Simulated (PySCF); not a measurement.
Löwdin shares of the frontier orbitals

Cu(CO)Cl, CClCuO (singlet state).
Geometry (PBE0-D3(BJ)/def2-SVP, Å), atoms numbered from 1 in this order:
```xyz
4
CClCuO angstrom
Cu    -0.0076    0.0067   -0.6672
C      0.0043    0.0005    1.1447
O      0.0175   -0.0096    2.2743
Cl    -0.0143    0.0024   -2.7518
```

Level of theory: TDDFT wB97X-D/def2-SVPD, vertical, gas phase, core orbitals frozen in the response in PySCF 2.14.0, density-fitted response routines.

Frontier orbitals with the atoms that hold most of them (Löwdin shares over 4%, at most four atoms):

```csv
orbital,ε (eV),atoms
HOMO-3,-11.91,Cu1 99%
HOMO-2,-10.46,"Cl4 52%, Cu1 44%"
HOMO-1,-9.70,"Cl4 86%, Cu1 12%"
HOMO,-9.70,"Cl4 86%, Cu1 12%"
LUMO,-0.99,"C2 48%, O3 30%, Cu1 20%"
LUMO+1,-0.99,"C2 48%, O3 30%, Cu1 20%"
LUMO+2,1.32,"Cu1 81%, Cl4 10%, C2 7%"
```

Within 0.005 eV of a neighbour in this list lie HOMO-1/HOMO and LUMO/LUMO+1 (point group found: C∞v).

(1) How does S1 compare with the orbital gap of 8.72 eV?

Answers

(1) S1 is at 4.41 eV (f = 0.0000), 4.31 eV below the gap, made of HOMO-1/HOMO→LUMO/LUMO+1 (≥75%). 

For S1 the Löwdin share of copper is 12% in HOMO and 20% in LUMO.

Next come S2 at 4.49 eV (f 0.0000), HOMO-1/HOMO→LUMO/LUMO+1 (≥68%); S3 at 4.50 eV (f 0.0000), HOMO-1/HOMO→LUMO/LUMO+1 (≥68%); S4 at 4.54 eV (f 0.025), HOMO-2→LUMO/LUMO+1 (≥83%), HOMO-5→LUMO/LUMO+1 (≥13%); S5 at 4.54 eV (f 0.025), HOMO-2→LUMO/LUMO+1 (≥83%), HOMO-5→LUMO/LUMO+1 (≥13%).

Orbitals of the list HOMO-3 to LUMO+2 that lie within 0.01 eV of each other are written together with a slash and their weights summed (≥ marks a lower bound); for degenerate orbitals outside that list single weights are arbitrary.

Löwdin shares depend on the basis, the more so with diffuse functions.

Time and hardware: the TDDFT wB97X-D/def2-SVPD run behind this (4 atoms in its input) took 6.8 s of wall time on one thread (processor not recorded).
